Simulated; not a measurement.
`O=C=C[SiH3]` + `O[SiH3]` → `[SiH3]O[SiH3]` + `C=C=O` at 500 K and 1 bar (ligand exchange at the Si–C bond).

Computed with an electronic-structure code on PBE0-D4/def2-TZVP structures; ΔE is electronic, products minus reactants. CCSD(T)/CBS adds triple-zeta CCSD(T) − MP2 to the extrapolated MP2 energy (def2 sets, frozen cores). This one scheme is used for every species.

| species | CCSD(T)/CBS energy (Eh) | H − E (kJ/mol) | S (J/(mol·K)) |
| --- | --- | --- | --- |
| `O=C=C[SiH3]` | -442.72816 | 163.7 | 355.9 |
| `O[SiH3]` | -366.69042 | 127.4 | 292.9 |
| `[SiH3]O[SiH3]` | -657.01000 | 183.5 | 386.0 |
| `C=C=O` | -152.43640 | 106.8 | 271.2 |

H − E and S are ideal-gas, rigid-rotor, harmonic terms from PBE0-D4/def2-TZVP. 1 Eh = 2625.50 kJ/mol, R = 8.31446 J/(mol·K).

Task: By hand: ΔE, ΔH, ΔS and ΔG.

Result: ΔE = (-657.01000) + (-152.43640) − (-442.72816) − (-366.69042) = -0.02782 Eh = -73.0 kJ/mol. Δ(H − E) = 183.5 + 106.8 − 163.7 − 127.4 = -0.8, so ΔH = -73.8 kJ/mol. ΔS = 386.0 + 271.2 − 355.9 − 292.9 = 8.4 J/(mol·K). ΔG = -73.8 − 500 × (8.4)/1000 = -78.0 kJ/mol.

Task: By hand: the equilibrium constant, and the temperature at which ΔG would vanish if ΔH and ΔS stayed fixed.

Result: log₁₀ K = −ΔG/(RT ln 10) = 8.1. ΔH and −TΔS have one sign here, so there is no such temperature.

The number of gas molecules stays the same, so ΔS is small and ΔH decides. A doubt of 5 kJ/mol in ΔE shifts log₁₀ K by 0.5 here. Modes under 60 cm⁻¹, often nearly free rotors, make the harmonic entropy too high. These are equilibria of isolated gas molecules and say nothing of rates. Largest T1 diagnostic: 0.016 (customary marks: 0.02 for closed shells, 0.045 for open ones).

Wall-clock times of runs on species here (5 to 9 atoms): PBE0-D4/def2-TZVP relaxation (4 runs), 6 to 26 s each; PBE0-D4/def2-TZVP vibrational analysis (4 runs), 21 to 99 s each. They ran on 2 to 4 threads of Arm Neoverse V1 or Arm Neoverse V2 (where recorded). Some hosts were shared with other jobs. The program was a development build.
